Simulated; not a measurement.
A set of 12 reactions (ligand exchange), with CCSD(T)/CBS values in kJ/mol:

| reaction | ΔE |
| --- | --- |
| `[SiH3][AlH][GeH3]` + `[OH][GeH2][F]` → `[F][GeH2][O][GeH3]` + `[AlH2][SiH3]` | 1.3 |
| `O[SiH](F)[SiH2]F` + NH₃ → `N[SiH2][SiH](O)F` + H–F | 77.9 |
| `COC(N)[SiH3]` + `[SH][AlH][SH]` → `[SiH3][S][AlH][SH]` + `COCN` | -92.1 |
| `[SiH3][O][GaH][SH]` + `C=C=C(O)Cl` → `C=C=C(Cl)O[SiH3]` + `[OH][GaH][SH]` | 18.3 |
| `FCOBO[SiH3]` + `[OH][Al]([OH])[Cl]` → `[OH][Al]([Cl])[O][SiH3]` + `OBOCF` | -20.9 |
| `OB([SiH3])C(F)Cl` + `N[SiH2]S` → `N[SiH2]S[SiH3]` + `OBC(F)Cl` | -95.6 |
| `F[Si](F)(F)O[Si](Cl)(Cl)Cl` + CH₃NH₂ → `CN[Si](Cl)(Cl)Cl` + `O[Si](F)(F)F` | 41.9 |
| `B[C](=C)[AlH][F]` + `N[SiH3]` → `[F][AlH][NH][SiH3]` + `BC=C` | -104.8 |
| `[SiH3][SiH]1CS1` + `CBN` → `CBN[SiH3]` + `C1[SiH2]S1` | -28.8 |
| `CS[SiH2][GeH3]` + `BO` → `BO[SiH2]SC` + GeH₄ | -73.0 |
| `CC1=CC(C(F)(F)F)=[O+][Ti-]([OH])([OH])([Cl])[O]1` + H–F → `CC1=CC(C(F)(F)F)=[O+][Ti-]([OH])([OH])([F])[O]1` + HCl | -8.6 |
| `[F][AlH][S][SiH3]` + `BCO` → `BCO[SiH3]` + `[F][AlH][SH]` | -24.0 |

Isolated molecules relaxed with PBE0-D4/def2-TZVP; ΔE leaves out vibrations. CBS: MP2 limit from def2 TZ/QZ plus the TZ coupled-cluster correction, frozen cores. This one scheme is used for every species. DFT in def2-TZVPP. B3LYP here is the variant with VWN-RPA as its local correlation; programs differ in this. For Ga, Ge, Ti outer-core shells are correlated without core-valence functions, which leaves a few kJ/mol of doubt a bond. Scalar relativity is left out up to krypton. One conformer a species, not always the lowest. Close contacts that the SMILES don't draw, and that count in the energies: O···B 1.68 Å in `BCO`.

(1) Give the mean, mean absolute and largest difference (level minus CCSD(T)/CBS, kJ/mol) for: r2SCAN-D4, ωB97M-V, B2PLYP, PBE, r2SCAN, B3LYP, MP2/def2-TZVPP, CCSD/def2-TZVPP, HF/def2-QZVPP, MP2/def2-QZVPP, SCS-MP2/def2-QZVPP, HF/CBS(def2), MP2/CBS(def2), CCSD/CBS(def2). (Estimate.)

The largest T1 diagnostic in the set is 0.021, for `CC1=CC(C(F)(F)F)=[O+][Ti-]([OH])([OH])([Cl])[O]1` (customary mark 0.02).

CCSD(T)/CBS is a level of theory with its own doubt, and the functionals carry their triple-zeta basis error, so these figures describe this set and don't rank the functionals.

Answers

(1) The program gave:
```json
{"level": "r2SCAN-D4", "mean": "1.3", "mean absolute": "3.3", "largest": "-10.4"}
{"level": "ωB97M-V", "mean": "-1.3", "mean absolute": "2.6", "largest": "-12.1"}
{"level": "B2PLYP", "mean": "-1.5", "mean absolute": "3.5", "largest": "-8.5"}
{"level": "PBE", "mean": "6.3", "mean absolute": "10.1", "largest": "22.1"}
{"level": "r2SCAN", "mean": "1.2", "mean absolute": "3.6", "largest": "-11.9"}
{"level": "B3LYP", "mean": "-0.3", "mean absolute": "5.5", "largest": "-16.8"}
{"level": "MP2/def2-TZVPP", "mean": "-2.2", "mean absolute": "3.9", "largest": "-8.6"}
{"level": "CCSD/def2-TZVPP", "mean": "-1.8", "mean absolute": "4.2", "largest": "-11.1"}
{"level": "HF/def2-QZVPP", "mean": "-9.3", "mean absolute": "17.3", "largest": "-49.9"}
{"level": "MP2/def2-QZVPP", "mean": "-2.1", "mean absolute": "4.2", "largest": "-9.3"}
{"level": "SCS-MP2/def2-QZVPP", "mean": "-3.8", "mean absolute": "4.7", "largest": "-14.0"}
{"level": "HF/CBS(def2)", "mean": "-9.4", "mean absolute": "17.4", "largest": "-50.2"}
{"level": "MP2/CBS(def2)", "mean": "-1.8", "mean absolute": "4.5", "largest": "-10.7"}
{"level": "CCSD/CBS(def2)", "mean": "-1.4", "mean absolute": "2.5", "largest": "-8.2"}
```

Wall-clock times of runs on species here (2 to 20 atoms): PBE0-D4/def2-TZVPP single point (47 runs), 0.15 to 13 s each on 2 to 11 threads, plus one NVIDIA H100 GPU for 3 of the runs; B97M-V/def2-TZVPP single point (40 runs), 0.45 to 32 s each on 2 to 11 threads, plus one NVIDIA H100 GPU for 3 of the runs; wB97M-V/def2-TZVPP single point (47 runs), 0.55 to 41 s each on 2 to 11 threads, plus one NVIDIA H100 GPU for 3 of the runs; MP2/def2-QZVPP single point (34 runs), 4.9 to 69 s each on 2 to 11 threads, plus one NVIDIA H100 GPU for 3 of the runs; PBE0-D4/def2-TZVP relaxation (47 runs), 0.65 s to 2.2 min each on 2 to 11 threads, plus one NVIDIA H100 GPU for 4 of the runs; CCSD(T)/def2-TZVPP single point (47 runs), 0.25 s to 7.4 min each on 2 to 11 threads, plus one NVIDIA H100 GPU for 7 of the runs. They ran on various AMD EPYC, Arm Neoverse and Intel Xeon processors (where recorded). Some hosts and some GPUs were shared with other jobs. The program was a development build.
